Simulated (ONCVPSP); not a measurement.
**Cutoff test, platinum, ONCV**

ONCVPSP 4.0.1 input, shortened (lines: element, Z, core and valence counts, functional; n l f; lmax; l rc ep ncon nbas qcut; lloc lpopt rc5 dvloc0; l nproj debl; icmod fcfact rcfact), PBE, fully relativistic:

```
  Pt 78.00    9    5        4      upf
    1    0    2.00
    2    0    2.00
    2    1    6.00
    3    0    2.00
    3    1    6.00
    3    2   10.00
    4    0    2.00
    4    1    6.00
    4    2   10.00
    4    3   13.00
    5    0    2.00
    5    1    6.00
    5    2   10.00
    6    0    1.00
    3
    0    1.55    0.00    4    7    9.10
    1    1.55    0.00    4    8    9.70
    2    2.20    0.00    3    7    5.70
    3    1.00    0.00    4    9   15.60
    4    1    0.90    0.00
    0    2    2.60
    1    2    3.50
    2    2    1.80
    3    2    3.10
    1    0.35    0.00
```

Open shells are filled in proportion to 2j + 1.

Q: For each optimised wave give the share of its norm inside rc, the residual kinetic energy above qcut (Ha) and the cutoffs (Ha) for errors of 10, 1, 0.1 and 0.01 mHa per electron.

A:

```csv
wave,norm inside rc,residual KE,10 mHa,1 mHa,0.1 mHa,0.01 mHa
5s,0.962,4.4e-07,21.6,27.5,32.1,36.0
6s,0.065,4.5e-07,18.2,25.8,31.7,36.3
5p j=3/2,0.875,1.8e-07,21.6,30.2,36.3,40.6
p projector 2 j=3/2,0.061,5.0e-07,11.9,28.8,36.2,41.2
5p j=1/2,0.927,1.5e-07,13.3,28.3,35.0,40.0
p projector 2 j=1/2,0.073,7.3e-07,11.8,27.4,35.9,41.5
5d j=5/2,0.808,6.1e-05,11.2,13.6,16.5,40.9
d projector 2 j=5/2,0.133,1.9e-04,11.6,14.4,17.8,46.3
5d j=3/2,0.841,7.9e-05,11.5,13.8,16.9,43.8
d projector 2 j=3/2,0.138,2.5e-04,11.9,14.7,20.1,48.4
4f j=7/2,0.961,7.0e-04,107.3,119.4,328.0,446.5
f projector 2 j=7/2,0.000,1.7e-07,0.4,5.8,69.6,94.1
4f j=5/2,0.964,7.2e-04,107.5,119.6,329.4,448.2
f projector 2 j=5/2,0.000,1.8e-07,0.4,4.8,69.7,94.3
```

The occupied waves need 120 Ha and 329 Ha for 1 and 0.1 mHa. Rows with under 1 % of the norm inside rc give no meaningful cutoff. Note: no bound ghost flagged; GHOST(+) flagged for s at 98.5 eV, d5/2 at 269.7 eV, d3/2 at 312.2 eV. Its largest configuration-test error is +305 meV.

Run time: the ONCVPSP run behind this needed 14 s (wall time) on one thread (processor not recorded).
